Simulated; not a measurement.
```yaml
crystal:
  periodic: [false, false, false]
  atoms:
    - {symbol: Pb, position_ang: [-0.774688, -1.572115, 0.302309]}
    - {symbol: Pb, position_ang: [-0.836967, 2.251634, 0.557174]}
    - {symbol: Pb, position_ang: [0.742788, 0.860208, -2.756170]}
    - {symbol: S, position_ang: [2.013557, 1.642272, -0.426238]}
    - {symbol: S, position_ang: [-2.500472, 0.609062, 2.401204]}
    - {symbol: S, position_ang: [2.172231, -0.252132, 0.546157]}
    - {symbol: S, position_ang: [2.942352, -1.485258, -0.960700]}
    - {symbol: S, position_ang: [-0.303864, 0.314687, 2.409167]}
    - {symbol: S, position_ang: [-1.520575, 0.491704, -1.350742]}
    - {symbol: S, position_ang: [1.326020, -1.766542, -2.247337]}
    - {symbol: S, position_ang: [-3.260383, -1.093519, 1.525176]}
basis:
  gaussian: {orbitals: def2-TZVP}
total_charge: 1
magnetization: {spin_polarized: true, initial_magnetization: 1}
hamiltonian: {xc: pbe0, dispersion: d4}
scf: {omitted_lower_state_checks: [starts]}
output: {orbitals: {seedname: orbitals}}
```

```sh
$ dft run in.yaml --threads 4 --pin off --events-out ev --progress --plain --max-ram 6963MiB
```

(1) Does this run fit into the memory that it is given?

Answers

(1) No. It has 446 basis functions, and the program plans for 9 GiB where 7 GiB are given.

The PBE0-D4/def2-TZVP single point behind this (11 atoms in its input) lasted 22 s of wall time on 4 threads of Intel Xeon at 2.5 GHz. The host was shared, so the time is rough. The program was a development build.
